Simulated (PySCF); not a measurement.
# A survey of 29Si NMR shifts

PySCF 2.14 calculation with structure optimised with GFN2-xTB and shielding tensors at PBE0/pcSseg-1 (GIAO); a single conformation, rapidly exchanging positions averaged, gas phase, non-relativistic Hamiltonian.

Shieldings were converted by a linear fit to measured shifts: 29Si (scatter 8.9 ppm rms, 25.8 ppm with the 6 outliers that the fit left out vs TMS, solution or neat liquid). A few per cent of atoms miss by over 2 rms, more outside the fitted compound classes.

(1) Give the 29Si shifts of `C[SiH](C)/C=C\CF`, `CC(C)[SiH2]/C=C/F`, `FC[C@H]1CC[SiH2]C1`, `C/C(=C\F)[SiH]1SCCS1`, `C[C@@H]1[SiH2]CC[C@@H]1F`.

(2) Order these by 29Si shift, lowest first.
A. CC[C@H]1C[Si@@H](F)C1
B. COC[C@@H]1C[C@]1(Cl)CO[SiH3]
C. CCC1(F)C[SiH2]C1

## Answers

(1) 
| compound | environment | δ (ppm) |
| --- | --- | --- |
| C[SiH](C)/C=C\CF | silicon bonded to 3 C, H | -35.0 |
| CC(C)[SiH2]/C=C/F | silicon bonded to 2 C, 2 H | -39.3 |
| FC[C@H]1CC[SiH2]C1 | silicon bonded to 2 C, 2 H, in a 5-membered ring | -31.8 |
| C/C(=C\F)[SiH]1SCCS1 | silicon bonded to C, 2 S, H, in a 5-membered ring | 8.5 |
| C[C@@H]1[SiH2]CC[C@@H]1F | silicon bonded to 2 C, 2 H, in a 5-membered ring | -30.4 |

(2) C (-60.0 ppm, silicon bonded to 2 C, 2 H, in a 4-membered ring), B (-37.3 ppm, silicon bonded to O, 3 H), A (9.0 ppm, silicon bonded to 2 C, F, H, in a 4-membered ring).

Run times: 8 timed runs behind this (PBE0/pcSseg-1 NMR shielding; inputs of 18 to 23 atoms) took 41 s to 2.5 min of wall time each (median 47 s), on one thread of Arm Neoverse N1 or Arm Neoverse V2. The hosts were shared, so the times are rough.
